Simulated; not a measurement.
Neutral flerovium inside a hard spherical wall (all orbitals vanish at R), configuration held at [Rn] 5f14 6d10 7s2 7p2 and not refilled when levels cross. Calculated with a radial shooting solver on a logarithmic mesh with Libxc functionals: scalar-relativistic Kohn-Sham, PBE, spin-polarised, spherical densities, point nucleus; open shells are filled with parallel spins first (spin-orbit coupling, left out, can overturn this in heavy ions). Eigenvalues in eV for spin up, with the zero of energy where the potential of the charges vanishes at infinity; a dash marks a level that is unbound or too diffuse for the functional's potential to be trusted. A positive occupied level is held by the wall or, in an anion where self-interaction has pushed it up, behind a barrier. The pressure on the wall is -dE/dV.

R (bohr)  E (hartree)  kinetic (hartree)    e(6p)    e(6d)    e(7s)   e(7p)  e(7d, empty)  e(6f, empty)  pressure (GPa)
free      -49435.8961          68228.965  -77.270  -17.066  -16.026  -3.610             -             -               0
12        -49435.8959          68228.968  -77.249  -17.045  -16.007  -3.594         1.119         3.010         0.00294
10        -49435.8948          68228.976  -77.166  -16.965  -15.933  -3.527         1.770         4.255          0.0296
5         -49435.7093          68229.890  -74.114  -14.103  -13.416   0.384        13.074        15.434            20.2
2.5       -49427.2061          68267.655  -42.869   17.537   28.079  68.376        119.64        71.713            6730
2         -49409.1980          68339.110   -9.970   58.440   95.254  164.90        242.12        132.92           38100
1.5       -49332.2603          68618.284   91.838   191.85   327.63  461.67        585.17        310.46          327000

Run times: 7 timed runs behind this took 0.31 to 0.36 s of wall time each (median 0.33 s), on one thread (processor not recorded).
